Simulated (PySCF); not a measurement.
**Spin-state energies of [Cr(NCH)6]2+**

[Cr(NCH)6]2+: Cr(II) (d4), charge +2. The structure is a PBE0-D3(BJ)/def2-SVP, IEF-PCM water geometry optimised for multiplicity 5; coordination octahedral, point group C1, metal–donor distances 2.08–2.39 Å.

```
19

Cr    0.0000    0.0000    0.0000
N    -0.0033   -0.0001    2.3898
C     0.0097    0.0235    3.5397
H     0.0230    0.0476    4.6256
N    -0.0028   -0.0042   -2.3888
C     0.0028   -0.0058   -3.5390
H     0.0106   -0.0078   -4.6252
N     2.0822    0.0033   -0.0022
C     3.2302    0.0109   -0.0157
H     4.3178    0.0185   -0.0316
N    -2.0831    0.0039   -0.0018
C    -3.2311    0.0120   -0.0013
H    -4.3188    0.0204   -0.0012
N    -0.0007    2.0840    0.0024
C    -0.0055    3.2320    0.0092
H    -0.0103    4.3197    0.0171
N    -0.0001   -2.0845   -0.0012
C    -0.0026   -3.2325   -0.0037
H    -0.0062   -4.3202   -0.0055
```

Method (PySCF 2.14, density fitting): CASSCF(4,5) with orbitals averaged over all microstates of the shell, strongly contracted NEVPT2 on the averaged canonical orbitals; basis x2c-TZVPall on the metal, x2c-SVPall elsewhere; spin-free X2C; IEF-PCM water; spin-orbit coupling by state interaction with the mean-field operator over all roots.

The unrestricted Kohn–Sham energies use the same basis, Hamiltonian, solvent and geometry. All energies are vertical, in cm⁻¹ above the lowest state with 2S+1 = 5; a negative value means that the lower spin is more stable. A dash marks a spin without a sound unrestricted solution.

```csv
method,2S+1 = 3,2S+1 = 1
CASSCF,13392,22848
NEVPT2,9748,18272
TPSSh,4492,–
B3LYP,5302,–
```

Problem. How does exact exchange act on the 2S+1 = 3 state?

Solution. From TPSSh (10 % exact exchange) to B3LYP (20 %) it moves by +810 cm⁻¹ against the high-spin state, so more exact exchange favours high spin, the usual trend.

The functionals differ in more than their exact exchange.

The active space of the d orbitals alone lacks metal–ligand bonding pairs, which usually tilts NEVPT2 towards high spin.

Timing: 3 timed runs behind this (inputs of 19 atoms) took 60 s to 2.8 min of wall time each, on one thread of Arm Neoverse V1. The hosts were shared with other jobs.
